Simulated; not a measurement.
All-electron atom: Hs+ in [Hg] 5f14 6p5.5 6d5 7s2 7p0.5 (fractional occupations, a model configuration). All-electron calculation, Dirac Kohn-Sham, Wu-Cohen GGA, spin-unpolarised, spherical densities, finite nucleus; open shells fill j = l - 1/2 first; Fermi nuclear charge, rms radius 5.97 fm (estimated from 0.836 A^(1/3) + 0.57 fm). Program: a radial shooting solver on a logarithmic mesh with Libxc functionals.

Radial electron density D(r) = 4 pi r^2 rho(r):

r (bohr)  D(r) (e/bohr)
0.001997          112.4
0.002772          143.0
0.003817          170.0
0.005299          187.0
0.007297          186.7
0.01013           171.5
0.01395           159.8
0.01937           174.0
0.02667           207.3
0.03702           213.3
0.05098           183.7
0.07077           192.7
0.09746           218.5
0.1353            166.8
0.1863            156.5
0.2587            156.6
0.3562            82.66
0.4945            66.77
0.6809            54.60
0.9453            29.42
1.302             14.51
1.807             6.467
2.489             2.928
3.455            0.8977
4.758            0.1367
6.604          0.008262
9.095         0.0001788

D(r) has 5 maxima, at r = 0.00617, 0.0328, 0.0944, 0.224, 0.515 bohr, and minima at 0.0143, 0.0575, 0.163, 0.449 bohr, inside which lie 2.21, 10.61, 30.30, 63.82 electrons.

Timing: the run behind this took 0.26 s on one thread (processor not recorded).
